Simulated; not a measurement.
Species: Eu4+. Configuration: [Kr] 4d10 4f5 5s2 5p5 6s1 (not the ground configuration). Method: Dirac Kohn-Sham, LDA (Slater exchange, Perdew-Wang correlation), spin-unpolarised, spherical densities, finite nucleus; open shells fill j = l - 1/2 first; Fermi nuclear charge, rms radius 5.1115 fm; computed with a radial shooting solver on a logarithmic mesh with Libxc functionals.

Normalised radial functions P(r) = r R(r) (large component), r in bohr:

| r | 4d5/2 | 6s1/2 |
|---|---|---|
| 0.001438 | 0.0000 | 0.0283 |
| 0.002233 | 0.0001 | 0.0395 |
| 0.003495 | 0.0002 | 0.0537 |
| 0.005427 | 0.0007 | 0.0686 |
| 0.008427 | 0.0025 | 0.0794 |
| 0.01319 | 0.0086 | 0.0757 |
| 0.02048 | 0.0274 | 0.0424 |
| 0.03205 | 0.0822 | -0.0307 |
| 0.04977 | 0.2140 | -0.1119 |
| 0.07728 | 0.4629 | -0.1091 |
| 0.121 | 0.7482 | 0.0540 |
| 0.1878 | 0.6735 | 0.1855 |
| 0.2916 | -0.1510 | -0.0329 |
| 0.4564 | -1.2005 | -0.2661 |
| 0.7087 | -1.2462 | 0.1209 |
| 1.109 | -0.5241 | 0.3987 |
| 1.722 | -0.0853 | -0.2320 |
| 2.674 | -0.0037 | -0.7291 |
| 4.186 | 0.0000 | -0.3442 |
| 6.499 | 0.0000 | -0.0332 |

4d5/2: eigenvalue -190.72 eV, 1 radial node at r = 0.275 bohr, <r> = 0.652 bohr, 90 % of the charge inside 0.978 bohr. 6s1/2: eigenvalue -34.153 eV, 5 radial nodes at r = 0.0272, 0.108, 0.280, 0.645, 1.52 bohr, <r> = 2.81 bohr, 90 % of the charge inside 3.94 bohr.

Run time: the run behind this took 0.18 s of wall time on one thread (processor not recorded).
